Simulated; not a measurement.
**Relaxing a trial structure of CH3Al2Br**

The starting geometry of this gas-phase singlet was optimised with GFN2-xTB; its bonds are those of `[Br][Al]1[CH2][AlH]1`.

| atom | x (Å) | y (Å) | z (Å) |
| --- | --- | --- | --- |
| C | -0.9841 | 1.0178 | -2.3410 |
| Al | -2.6042 | 2.2222 | -1.7579 |
| Al | -1.3257 | 0.5938 | -0.3955 |
| Br | -3.9741 | 3.7933 | -2.7071 |
| H | -1.1242 | 0.2261 | -3.1012 |
| H | -0.0234 | 1.4877 | -2.6265 |
| H | -0.9827 | -0.2099 | 0.9596 |

Where would you expect an optimisation with PBE0-D3(BJ)/def2-SVP to take it?

It keeps its bonds, and is `[Br][Al]1[CH2][AlH]1`.

The energy falls by 0.27 eV over 20 steps:

```csv
step,E − E(last) (eV)
1,0.266
3,0.097
5,0.089
7,0.089
9,0.088
12,0.061
14,0.021
16,0.005
18,0.000
20,0.000
```

Final geometry (Å):

```xyz
7

C    -1.2044    0.8834   -2.3014
Al   -2.4216    2.3214   -1.7575
Al   -1.2215    0.7460   -0.3385
Br   -3.8381    3.7062   -2.8576
H    -1.0714    0.1653   -3.1247
H    -0.3810    1.6557   -2.3596
H    -0.8804   -0.3472    0.7697
```

The end wasn't checked by frequencies. Run with an electronic-structure code, 38 s on 1 thread of Intel(R) Xeon(R) 6975P-C (Granite Rapids), on a shared host.
